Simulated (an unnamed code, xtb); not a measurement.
One start relaxed at several levels (xtb for GFN2-xTB, else the unnamed code in def2-TZVP; the unnamed code runs restricted): Si(Me)4 (intended: SMILES C[Si](C)(C)C), torsions set: C1-Si2-C3-H9 = 0 deg, C1-Si2-C4-H12 = -60 deg.

```xyz
17

C      0.7357    -1.4285    -1.0306
Si     0.0031     0.0010     0.0009
C     -1.9016    -0.1310     0.0084
C      0.6459    -0.1085     1.7933
C      0.5214     1.6682    -0.7707
H      0.4605    -2.3955    -0.6199
H      1.8204    -1.3821    -1.0580
H      0.3827    -1.3972    -2.0572
H     -2.2410    -0.9866    -0.5684
H     -2.3607     0.7548    -0.4208
H     -2.2882    -0.2429     1.0170
H      0.3624    -1.0483     2.2577
H      1.7291    -0.0385     1.8348
H      0.2446     0.6925     2.4075
H      1.6017     1.7776    -0.7920
H      0.1647     1.7579    -1.7927
H      0.1197     2.5068    -0.2098
```
Charge 0, spin multiplicity 1.

The start has one methyl group eclipsed and three staggered on a tetrahedral SiC4 skeleton, so about C3v symmetry, which a relaxation tends to keep; saddle points are then followed down their imaginary modes, and whether a run stops on one can hang on numerical noise. Bonds are judged by distance (1.2 times the sum of covalent radii, 1.32 for bridging hydrogen, 1.5 where pieces are held stiffly; atoms across a flat four-ring of two O, N, S or halogen bridges, and doubly bridged s-block atoms, are not joined).

```
level            first stationary point  lowering from it (kcal/mol)  final structure  point group  C–Si bonds (Å)  C–H bonds (Å)  lowest mode (cm⁻¹)  rough cost (core-s, shared machine)
--------  -----------------------------  ---------------------------  ---------------  -----------  --------------  -------------  ------------------  -----------------------------------
GFN2-xTB  first-order saddle, 104i cm⁻¹                          0.6       same bonds           Td           1.909          1.086                  89                                    -
PBE       first-order saddle, 151i cm⁻¹                          1.3       same bonds           Td           1.889          1.101                 139                                 1000
PBE0      first-order saddle, 155i cm⁻¹                          1.4       same bonds           Td           1.878          1.094                 142                                 2000
```
